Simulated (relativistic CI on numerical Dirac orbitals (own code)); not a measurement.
Energy levels of Cf13+

Calculated at this level of theory: Dirac-Coulomb-Breit CI, orbitals from a KLI potential per configuration, model QED (radiative potential, 1s self-energy scaled to tabulated hydrogen-like ionisation energies), unscaled Slater integrals (own radial code, finite nucleus).

Configuration list (outside the closed core [Xe] 4f14 5d10): 5f³6s²6p², 5f6s²6p⁴, 5f⁵6s², 5f²6s²6p³, 5f²6s6p⁴, 5f⁴6s²6d, 5f6s²6p³7s, 5f6s²6p³7p, 5f³6s²7s², 5f²6s²6p7s², 5f6s²6p²7s². The list is cut by size and lacks configurations that can hold low levels.

```tsv
No.	Configuration	Term	J	E (cm⁻¹)	%	Next component (%)	Landé g	jj configuration (%)
1	5f³6s²6p²	⁴I°	9/2	0.0	38	24 ⁶K°	0.766	5f5/2^3 6p1/2^2 (88)
2	5f³6s²6p²	⁴I°	11/2	17552.8	30	21 ⁶K°	0.971	5f5/2^2 5f7/2 6p1/2^2 (94)
3	5f³6s²6p²	⁴F°	3/2	18686.9	36	19 ²D°	0.688	5f5/2^3 6p1/2^2 (86)
4	5f³6s²6p²	⁴G°	5/2	27134.8	29	15 ⁶H°	0.789	5f5/2^3 6p1/2^2 (74)
5	5f³6s²6p²	²G°	9/2	29661.5	18	17 ²H°	1.010	5f5/2^2 5f7/2 6p1/2^2 (86)
6	5f³6s²6p²	⁴I°	13/2	30490.3	24	13 ⁶I°	1.076	5f5/2^2 5f7/2 6p1/2^2 (57)
7	5f³6s²6p²	⁴F°	5/2	34663.6	23	18 ⁶G°	0.896	5f5/2^2 5f7/2 6p1/2^2 (89)
8	5f³6s²6p²	⁶P°	3/2	34933.4	20	17 ⁴P°	1.471	5f5/2^2 5f7/2 6p1/2^2 (91)
9	5f³6s²6p²	²G°	7/2	36185.0	20	16 ⁴G°	1.035	5f5/2^2 5f7/2 6p1/2^2 (94)
10	5f³6s²6p²	⁴I°	15/2	40066.9	29	19 ²K°	1.127	5f5/2^2 5f7/2 6p1/2^2 (55)
11	5f³6s²6p²	⁴G°	7/2	41407.0	27	17 ⁶H°	1.057	5f5/2^2 5f7/2 6p1/2^2 (86)
12	5f³6s²6p²	⁴D°	1/2	48772.9	43	27 ²P°	0.316	5f5/2^2 5f7/2 6p1/2^2 (91)
13	5f³6s²6p²	²K°	13/2	49025.4	28	22 ⁴L°	0.974	5f5/2 5f7/2^2 6p1/2^2 (60)
14	5f³6s²6p²	²H°	11/2	49230.3	22	20 ⁴G°	1.103	5f5/2^2 5f7/2 6p1/2^2 (62)
15	5f³6s²6p²	⁴F°	9/2	49337.9	22	13 ⁴G°	1.184	5f5/2 5f7/2^2 6p1/2^2 (62)
16	5f³6s²6p²	⁴F°	3/2	49556.1	18	17 ⁴D°	1.141	5f5/2^2 5f7/2 6p1/2^2 (67)
17	5f³6s²6p²	⁴D°	5/2	51059.8	19	16 ²D°	1.180	5f5/2^2 5f7/2 6p1/2^2 (83)
18	5f³6s²6p²	⁴G°	9/2	55519.1	20	12 ²H°	1.095	5f5/2 5f7/2^2 6p1/2^2 (79)
19	5f³6s²6p²	²G°	7/2	56028.1	20	16 ⁴H°	1.031	5f5/2 5f7/2^2 6p1/2^2 (92)
20	5f³6s²6p²	²L°	15/2	57313.8	21	16 ⁴M°	1.047	5f5/2^2 5f7/2 6p1/2^2 (41)
21	5f³6s²6p²	²H°	11/2	60201.9	27	21 ²I°	1.039	5f5/2 5f7/2^2 6p1/2^2 (54)
22	5f³6s²6p²	²D°	3/2	60267.9	20	17 ⁴F°	1.178	5f5/2 5f7/2^2 6p1/2^2 (73)
23	5f³6s²6p²	²D°	5/2	64733.3	26	19 ⁴D°	1.203	5f5/2 5f7/2^2 6p1/2^2 (89)
24	5f³6s²6p²	⁴G°	11/2	68231.4	23	14 ²H°	1.140	5f5/2 5f7/2^2 6p1/2^2 (83)
25	5f³6s²6p²	²H°	9/2	68802.4	26	19 ⁴I°	1.025	5f5/2 5f7/2^2 6p1/2^2 (60)
26	5f³6s²6p²	⁴D°	1/2	69181.1	42	26 ²P°	0.293	5f5/2 5f7/2^2 6p1/2^2 (91)
27	5f³6s²6p²	⁴D°	7/2	70885.5	32	15 ⁶P°	1.396	5f5/2 5f7/2^2 6p1/2^2 (61)
28	5f³6s²6p²	²I°	13/2	73086.7	32	20 ⁴H°	1.066	5f5/2 5f7/2^2 6p1/2^2 (93)
29	5f³6s²6p²	²D°	3/2	73452.6	22	21 ⁴F°	1.009	5f5/2 5f7/2^2 6p1/2^2 (82)
30	5f³6s²6p²	²L°	17/2	76441.1	34	24 ⁴K°	1.059	5f5/2 5f7/2^2 6p1/2^2 (98)
31	5f³6s²6p²	²K°	15/2	78879.8	23	20 ²L°	1.035	5f7/2^3 6p1/2^2 (65)
32	5f³6s²6p²	²F°	5/2	78962.2	22	20 ⁴G°	1.020	5f5/2 5f7/2^2 6p1/2^2 (90)
33	5f³6s²6p²	²G°	9/2	79226.6	22	17 ²H°	1.098	5f7/2^3 6p1/2^2 (74)
34	5f³6s²6p²	²D°	3/2	88020.4	24	19 ⁴F°	1.055	5f7/2^3 6p1/2^2 (86)
35	5f³6s²6p²	²H°	11/2	90445.8	24	19 ⁴G°	1.091	5f7/2^3 6p1/2^2 (76)
36	5f³6s²6p²	²F°	7/2	93271.0	27	18 ²G°	1.111	5f5/2 5f7/2^2 6p1/2^2 (68)
37	5f³6s²6p²	²G°	7/2	95454.5	31	20 ⁴H°	0.977	5f5/2^2 5f7/2 6p1/2^2 (49)
38	5f³6s²6p²	²G°	9/2	96641.6	31	18 ²H°	1.086	5f5/2 5f7/2^2 6p1/2^2 (72)
39	5f³6s²6p²	²D°	5/2	97119.2	21	20 ²F°	1.128	5f7/2^3 6p1/2^2 (70)
40	5f²6s²6p³	⁴H°	7/2	114712.5	33	25 ²G°	0.863	5f5/2^2 6p3/2 (94)
41	5f²6s²6p³	⁴I°	9/2	117420.8	27	26 ⁴H°	0.920	5f5/2^2 6p3/2 (88)
42	5f²6s²6p³	⁴G°	5/2	124311.1	39	22 ⁶H°	0.660	5f5/2^2 6p3/2 (87)
43	5f²6s²6p³	⁴F°	3/2	124625.6	32	22 ²D°	0.841	5f5/2^2 6p3/2 (86)
44	5f²6s²6p³	⁴I°	11/2	125166.6	20	18 ⁴H°	1.045	5f5/2^2 6p3/2 (74)
45	5f²6s²6p³	⁴D°	1/2	127373.8	47	23 ⁶F°	0.117	5f5/2^2 6p3/2 (89)
46	5f³6s²6p²	²F°	7/2	128203.7	30	17 ²G°	1.117	5f7/2^3 6p1/2^2 (56)
47	5f³6s²6p²	²F°	5/2	130588.4	30	26 ⁴G°	0.833	5f5/2 5f7/2^2 6p1/2^2 (59)
48	5f²6s²6p³	⁴F°	5/2	131920.7	24	16 ⁶F°	1.018	5f5/2^2 6p3/2 (59)
49	5f²6s²6p³	⁴G°	7/2	133782.2	16	15 ²G°	1.049	5f5/2^2 6p3/2 (69)
50	5f²6s²6p³	²H°	9/2	136547.3	23	22 ⁴G°	1.044	5f5/2 5f7/2 6p3/2 (93)
51	5f²6s²6p³	²H°	11/2	138032.1	31	16 ⁴G°	1.105	5f5/2 5f7/2 6p3/2 (85)
52	5f²6s²6p³	⁴I°	13/2	139691.6	31	24 ⁶H°	1.141	5f5/2 5f7/2 6p3/2 (87)
53	5f²6s²6p³	⁴G°	7/2	143009.4	26	20 ⁴F°	1.074	5f5/2 5f7/2 6p3/2 (89)
54	5f²6s²6p³	⁴D°	3/2	144465.5	38	17 ⁴F°	1.021	5f5/2 5f7/2 6p3/2 (90)
55	5f²6s²6p³	⁴G°	9/2	146467.7	24	15 ⁶F°	1.156	5f5/2 5f7/2 6p3/2 (92)
56	5f²6s²6p³	⁴G°	11/2	146636.2	20	18 ²I°	1.090	5f5/2 5f7/2 6p3/2 (69)
57	5f²6s²6p³	²G°	7/2	148136.2	19	19 ²F°	1.063	5f5/2 5f7/2 6p3/2 (84)
58	5f²6s²6p³	²F°	5/2	148318.3	20	18 ²D°	1.064	5f5/2 5f7/2 6p3/2 (92)
59	5f²6s²6p³	²G°	9/2	152117.9	28	24 ⁴G°	1.105	5f5/2 5f7/2 6p3/2 (82)
60	5f²6s²6p³	⁴P°	1/2	152529.4	39	18 ²S°	1.668	5f5/2 5f7/2 6p3/2 (86)
61	5f²6s²6p³	²F°	5/2	153079.0	34	17 ⁴F°	0.985	5f5/2 5f7/2 6p3/2 (77)
62	5f²6s²6p³	⁴I°	15/2	153878.3	44	27 ⁶H°	1.197	5f7/2^2 6p3/2 (55)
63	5f²6s²6p³	⁴G°	11/2	156550.7	27	26 ²H°	1.153	5f5/2 5f7/2 6p3/2 (63)
64	5f²6s²6p³	⁴P°	3/2	156720.1	25	20 ⁶P°	1.701	5f5/2 5f7/2 6p3/2 (55)
65	5f²6s²6p³	²F°	7/2	156743.7	16	15 ²G°	1.088	5f5/2 5f7/2 6p3/2 (75)
66	5f²6s²6p³	²I°	13/2	161815.5	31	23 ⁴H°	1.085	5f5/2 5f7/2 6p3/2 (86)
67	5f²6s²6p³	⁴F°	9/2	162331.3	26	26 ²G°	1.163	5f7/2^2 6p3/2 (80)
68	5f²6s²6p³	⁴D°	7/2	162825.0	22	17 ²G°	1.175	5f5/2 5f7/2 6p3/2 (83)
69	5f²6s²6p³	⁴D°	5/2	164853.9	21	16 ²D°	1.293	5f5/2 5f7/2 6p3/2 (57)
70	5f²6s²6p³	²I°	13/2	166504.2	30	23 ⁴H°	1.100	5f7/2^2 6p3/2 (77)
```

Energies count from the lowest computed level; ° marks odd parity. Filled j subshells are mostly left out of the jj labels.

The mean weight of the leading LS term, summed over parents, in these 70 levels is 27 %, and that of the leading jj configuration (from the same eigenvectors) 77 %, so jj coupling describes them better and the LS labels are nominal.

At this charge transitions that keep the count of f electrons are usually good to a few per cent. Terms inside the open d or f shell come out 10 to 20 % too wide with unscaled integrals. Levels and lines within the n = 5 or 6 shells can be off by up to 10 % or somewhat more, and those that change n by about 2 %, since core polarisation is missing. Levels that differ in their count of f electrons can be misplaced by several ten thousand cm⁻¹, since the correlation energy of f electrons is missing or only estimated; rates across such gaps can be off by orders of magnitude.

LS names give the leading component of a level, which can be under half, so a name can repeat, a term be missing and a line seem to break the LS rules.

Cost: the calculation behind this needed 3.4 s of wall time on one thread (processor not recorded).
